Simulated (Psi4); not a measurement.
ClSr (SMILES [Cl][Sr]), doublet, optimised from a GFN2-xTB geometry (such geometries of metal compounds can be far from the true shape) (the spin is typed, not shown lowest) (core potentials on Sr), atoms displaced at random by about 0.1 Å a coordinate.

The Psi4 input:
```
memory 2 GB

molecule mol {
0 2
  Sr    0.050955    0.091194   -0.787777
  Cl    0.037596   -0.013746    1.849908
}

set basis def2-svp
set reference uks

optimize('pbe')
print_variables()
```

Task: Predict the number of basis functions from PBE/def2-SVP (Psi4 1.11).

Result: 41

Task: What dipole moment does PBE/def2-SVP give at the optimised geometry?

Result: 4.38 D

Task: Predict the <S^2> from PBE/def2-SVP.

Result: 0.750

Task: What nuclear repulsion energy does PBE/def2-SVP give at the optimised geometry (with the core potential on Sr)?

Result: 34.7457 Eh

Task: What total energy at the end of the optimisation does PBE/def2-SVP give?

Result: -490.634079 Ha

These values belong to the state on which the SCF converged, which isn't shown to be the lowest.
